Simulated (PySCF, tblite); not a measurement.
# A complex of sulfur difluoride and hydrogen selenide

A gas-phase complex of sulfur difluoride and hydrogen selenide; neutral, singlet. The structure comes from a short search (6 tight-binding starts) and was relaxed by PBE0-D3(BJ)/def2-SVPD; another way of binding may lie lower. Frequencies by PBE0-D3(BJ)/def2-SVPD show no clear imaginary mode.

```
part               name  SMILES  atoms  charge  multiplicity
   1  sulfur difluoride     FSF    1–3       0             1
   2  hydrogen selenide  [SeH2]    4–6       0             1
```

| atom | part | x (Å) | y (Å) | z (Å) |
| --- | --- | --- | --- | --- |
| F1 | 1 | -1.056 | -0.303 | 0.486 |
| S2 | 1 | -0.080 | 0.737 | -0.335 |
| F3 | 1 | 1.271 | -0.166 | -0.152 |
| Se4 | 2 | 1.855 | 2.566 | -1.827 |
| H5 | 2 | 2.403 | 1.403 | -2.540 |
| H6 | 2 | 2.834 | 2.411 | -0.742 |

Contacts between parts, classed by geometry: F1–S2···Se4 3.052 Å (chalcogen bond, 177°).

Interaction energies are complex less parts, with the parts frozen as they stand in it; counterpoise-corrected, in kcal/mol (PySCF).

**Question.** How strongly do the parts interact, level by level?

**Answer.** 
```
                  level  interaction  superposition error removed
wB97M-D3(BJ)/def2-TZVPD        -3.23                        -0.23
 PBE0-D3(BJ)/def2-TZVPD        -5.50                        -0.21
     RI-MP2/aug-cc-pVTZ        -3.45                        -1.58
```

**Question.** What holds them together? Decompose the wB97M-D3(BJ)/def2-TZVPD energy: frozen parts, their antisymmetrised product, then relaxation.

**Answer.** electrostatic -13.2, Pauli repulsion +19.6, orbital relaxation -8.6, dispersion correction -1.4 kcal/mol, which sum to the value before the counterpoise correction; the Pauli term holds the exchange-correlation of the frozen density too. Of the attraction, 57 % is electrostatic, 37 % is orbital relaxation, 6 % is dispersion correction.

The parts were also relaxed and run alone, at the levels used for the complex: shieldings by PBE0/pcSseg-2; core levels by delta-SCF with SCAN, pcX-2 on the ionised atom and pcseg-1 elsewhere, spin-free X2C (2p3/2 is the spin-free 2p value less a third of a first-order spin-orbit splitting).

**Question.** How do these values change when the complex forms?

**Answer.** 
| property | alone | in the complex | change |
| --- | --- | --- | --- |
| F1–S2 bond (Å) | 1.621 | 1.646 | +0.024 |
| shielding of S2 (ppm) | -997.3 | -829.7 | +167.6 |
| shielding of Se4 (ppm) | 2111.9 | 2002.4 | -109.5 |
| shielding of F1 (ppm) | 346.5 | 282.0 | -64.5 |
| F1 1s core level (eV) | 693.80 | 692.00 | -1.80 |
| S2 2p3/2 core level (eV) | 174.13 | 172.50 | -1.63 |
| F3 1s core level (eV) | 693.81 | 692.78 | -1.03 |

Shieldings and excitations lack spin-orbit coupling, which matters at and next to atoms heavier than Zn.

Timing: on one thread of AMD EPYC 7R43, PBE0/pcSseg-2 NMR shielding in PySCF, 31 s. The hosts were shared with other jobs, which can slow a run.
